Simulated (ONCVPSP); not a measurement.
**Pseudopotential generation for lithium (Li): ONCV, PBE, scalar-relativistic.**

| Quantity | Value |
| --- | --- |
| Element | Li (Z = 3) |
| Generator | ONCVPSP 4.0.1 |
| Type | optimised norm-conserving Vanderbilt (ONCV) |
| Functional | PBE |
| Relativity | scalar-relativistic |
| Frozen core | none |
| Valence charge | 3 |
| Reference configuration | 1s2 2s1 |
| Partial waves | 1s+2s: rc 1.20 bohr, ncon 4, nbas 7, qcut 9.3 1/bohr, 2 projectors; p scattering state at 0.09 Ha: rc 1.10 bohr, ncon 4, nbas 8, qcut 6.4 1/bohr, 2 projectors, debl 1 Ha |
| Local potential | polynomial inside 0.95 bohr (lpopt 5, dvloc0 0 Ha) |
| Core correction | none |

What the tests gave:

| Item | Value |
| --- | --- |
| Cutoffs needed | 34 Ha and 40 Ha (the cutoffs (Ha) at which the residual kinetic energy of the hardest occupied pseudo-wave falls to 1 and 0.1 mHa per electron) |
| Ghost test | no bound ghost flagged; no localised positive-energy state flagged |
| Largest excitation error | +1108 meV (all-electron minus pseudo) for 1s1 2s1, out of 4 test configurations |

Generation and tests took about 1.9 s on one core of a shared server CPU.
